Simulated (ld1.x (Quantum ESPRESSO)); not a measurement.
**tantalum: excitation energies, all-electron against TM semilocal**

Ta (Z = 73), norm-conserving Troullier–Martins (semilocal form), made with ld1.x (Quantum ESPRESSO) 7.5 (LDA (PZ), scalar-relativistic). Core [Kr] 4d10 4f14, reference 5s2 5p6 5d3 6s1 6p1. Waves: 5s (bound): rc 1.20 bohr; 5p (bound): rc 2.10 bohr; 5d (bound): rc 1.90 bohr. Local part: the d channel. Core correction: a·sin(br)/r model core inside 0.85 bohr.

Occupied shells without a wave of their own: 6p, 6s. They enter only through the test configuration that unscreens the potential, and ld1.x also counts them in the model core charge.

Energies are relative to the spin-unpolarised reference configuration 5s2 5p6 5d3 6s1 6p1; without spin polarisation the order of configurations can differ from experiment. Spin-polarised rows fill each open shell by Hund’s rule, majority spin first.

ld1.x takes every shell without a wave as core, so the model core holds the 6p, 6s electrons as well and exchange and correlation see them twice. This cancels in the reference configuration, but the file is broken for other ones, and its errors say nothing about a proper core correction.

```json
{"valence configuration": "5s2 5p6 5d3 6s2 6p0", "charge": "0", "ΔE all-electron (eV)": "-4.259", "error AE − PS (meV)": "-56"}
{"valence configuration": "5s2 5p6 5d3 6s1 6p0", "charge": "+1", "ΔE all-electron (eV)": "4.442", "error AE − PS (meV)": "-386"}
{"valence configuration": "5s2 5p6 5d3 6s0 6p0", "charge": "+2", "ΔE all-electron (eV)": "19.751", "error AE − PS (meV)": "-1022"}
{"valence configuration": "5s2 5p6 5d3.5 6s1.5 6p0", "charge": "0", "ΔE all-electron (eV)": "-3.275", "error AE − PS (meV)": "-92"}
{"valence configuration": "5s2 5p6 5d4 6s0 6p0", "charge": "+1", "ΔE all-electron (eV)": "5.907", "error AE − PS (meV)": "-530"}
{"valence configuration": "5s2 5p6 5d2 6s0 6p0", "charge": "+3", "ΔE all-electron (eV)": "43.678", "error AE − PS (meV)": "-1621"}
{"valence configuration": "5s2 5p6 5d2 6s2 6p1", "charge": "0", "ΔE all-electron (eV)": "-1.169", "error AE − PS (meV)": "+111"}
{"valence configuration": "5s2 5p6 5d3 6s1 6p1 (spin-polarised)", "charge": "0", "ΔE all-electron (eV)": "-2.380", "error AE − PS (meV)": "-348"}
{"valence configuration": "5s2 5p6 5d3 6s2 6p0 (spin-polarised)", "charge": "0", "ΔE all-electron (eV)": "-5.306", "error AE − PS (meV)": "-121"}
```

Time and hardware: the calculation behind this took 2.6 s on one thread (processor not recorded).
